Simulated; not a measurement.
The cluster Ta2B2. Charge 0, multiplicity 1. Geometry relaxed at PBE0-D4/def2-TZVP.

```
atom   x (Å)   y (Å)   z (Å)
 Ta1   0.365  -0.946  -0.962
 Ta2   0.824   0.794   0.803
  B3  -0.591  -0.676   0.820
  B4  -0.598   0.827  -0.660
```

In the def2 sets Ta takes a core potential; there is no spin–orbit coupling. The relaxation made no stability test and no search for a lower SCF solution. The structure comes from a short search, and lower isomers may exist.

(1) Estimate the harmonic wavenumbers at RKS PBE0-D4/def2-TZVP (unscaled). Is this a minimum?

Results:

(1) 214, 324, 616, 639, 704, 780 cm⁻¹. Yes, no mode is imaginary beyond noise. Zero-point energy 19.6 kJ/mol. It took 25 s on 4 threads of Arm Neoverse V2 on a shared host.
